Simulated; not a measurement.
All-electron atom: the osmium ion Os2+ in [Xe] 4f14 5d6 (the NIST ground configuration). All-electron calculation, scalar-relativistic Kohn-Sham, Wu-Cohen GGA, spin-polarised, spherical densities, finite nucleus; open shells are filled with parallel spins first (spin-orbit coupling, left out, can overturn this in heavy ions); Fermi nuclear charge, rms radius 5.4126 fm. Program: a radial shooting solver on a logarithmic mesh with Libxc functionals.

Local quantities along the radius. ELF = 1/(1 + alpha^2) is the electron localisation function; alpha = (tau - tau_W)/tau_unif compares the Pauli kinetic energy density with that of the uniform gas (summed over spins). tau is taken from the large components.

r (bohr)	ELF	alpha
0.001034	0.999	0.02329
0.001402	0.999	0.02521
0.0019	0.999	0.02838
0.002554	0.999	0.03340
0.003461	0.998	0.04203
0.004654	0.997	0.05678
0.006307	0.993	0.08554
0.00848	0.980	0.1439
0.01149	0.926	0.2822
0.01558	0.726	0.6148
0.02094	0.414	1.189
0.02838	0.348	1.368
0.03816	0.571	0.8674
0.05171	0.740	0.5920
0.07008	0.610	0.7999
0.09422	0.350	1.363
0.1277	0.543	0.9176
0.1717	0.720	0.6239
0.2327	0.390	1.250
0.3153	0.392	1.246
0.424	0.710	0.6385
0.5746	0.565	0.8776
0.7725	0.328	1.431
1.047	0.559	0.8884
1.408	0.618	0.7864
1.908	0.395	1.237
2.586	0.159	2.297
3.476	0.031	5.575
4.711	0.002	23.60
6.334	0.000	207.7

On this mesh the ELF has minima near r = 0.024, 0.094, 0.27, 0.77 bohr, which separate the shells, and maxima near 0.052 (0.74), 0.17 (0.72), 0.42 (0.71), 1.2 (0.64).

Self-consistent cycle (total energy in hartree, residual of the potential): 1: -17226.54145, 2e+01; 2: -17245.01118, 7e+00; 3: -17248.64606, 1e+00; 4: -17248.54290, 1e+00; 5: -17248.65748, 1e-01; 6: -17248.66541, 7e-02; 7: -17248.66601, 3e-02; 8: -17248.66624, 3e-03; 9: -17248.66625, 2e-04; 10: -17248.66625, 1e-04; 11: -17248.66625, 2e-05; 12: -17248.66625, 2e-06; 13: -17248.66625, 6e-08; 14: -17248.66625, 3e-08; 15: -17248.66625, 1e-08.

Timing: the calculation behind this took 0.41 s of wall time on one thread (processor not recorded).
